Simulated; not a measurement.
Two structures of C$_{3}$H$_{10}$Si, singlet, reached by relaxing down either side of one saddle point (PBE0-D4/def2-TZVP). Energies are electronic, without zero-point energy. Basis: def2-TZVPP and def2-QZVPP; cores frozen in the correlated methods. Extrapolation: Hartree–Fock as exp(−7.88 √X), correlation as X^−2.97. First:

```
14
angstrom
Si 0.5949 -1.0402 1.1719
C -0.4417 -0.0825 -0.0757
C 0.0939 -0.2696 -1.4925
C -0.5260 1.3947 0.2983
H 0.4637 1.8621 0.2831
H 0.0438 -0.8867 2.5470
H 1.9942 -0.5270 1.1672
H 0.6260 -2.4899 0.8319
H -1.4510 -0.5117 -0.0260
H -0.5285 0.2627 -2.2190
H 1.1104 0.1256 -1.5845
H 0.1207 -1.3219 -1.7861
H -1.1546 1.9420 -0.4118
H -0.9461 1.5424 1.2964
```

Second:

```
14
angstrom
Si 1.1503 -0.9331 1.7882
C -1.1007 0.4662 -0.7102
C -0.3687 -0.2044 -1.8197
C -0.6901 1.5546 -0.0732
H 0.7098 0.2230 2.6069
H -0.0277 -1.7203 1.3450
H 1.9143 -0.4623 0.6060
H 2.0292 -1.8045 2.6135
H -2.0426 0.0101 -0.4106
H -0.9807 -0.2422 -2.7262
H 0.5633 0.3129 -2.0542
H -0.1299 -1.2408 -1.5597
H 0.2426 2.0451 -0.3352
H -1.2693 1.9956 0.7295
```

(1) Which bonds change from the first to the second?

(2) Give the saddle point's structure and its height above each. (An estimate is asked for; the value comes from the calculation.)

T1 diagnostic: at most 0.016.

Results:

(1) C₃H₁₀Si (CC(C)[SiH3]) → C₃H₆ (C=CC) + SiH₄; bonds formed: Si1–H5; bonds broken: Si1–C2, C4–H5.

(2) By the calculation: 347.7 kJ/mol above the first and 233.8 kJ/mol above the second (CCSD(T) at an estimated basis limit (MP2 extrapolated from triple and quadruple zeta, plus CCSD(T) − MP2 in triple zeta)).
Si1  (0.677, -0.702, 1.274)
C2  (-0.675, -0.042, -0.332)
C3  (-0.135, -0.240, -1.723)
C4  (-0.444, 1.150, 0.372)
H5  (0.620, 0.889, 1.526)
H6  (-0.597, -0.809, 2.050)
H7  (1.692, -0.407, 0.217)
H8  (1.428, -1.828, 1.964)
H9  (-1.599, -0.563, -0.106)
H10  (-0.819, 0.188, -2.464)
H11  (0.834, 0.247, -1.844)
H12  (-0.008, -1.297, -1.965)
H13  (0.190, 1.913, -0.070)
H14  (-1.164, 1.501, 1.102)
(Å)

For scale, one of the runs: CCSD(T)/def2-TZVPP, 275 basis functions, launched by `dft run in.yaml --threads 4 --pin off --events-out ev --progress --plain --max-ram 9574MiB`. Hardware: 4 CPU threads of an Arm Neoverse V2, shared host. Wall time 2.9 min; peak host memory 7.4 GiB.
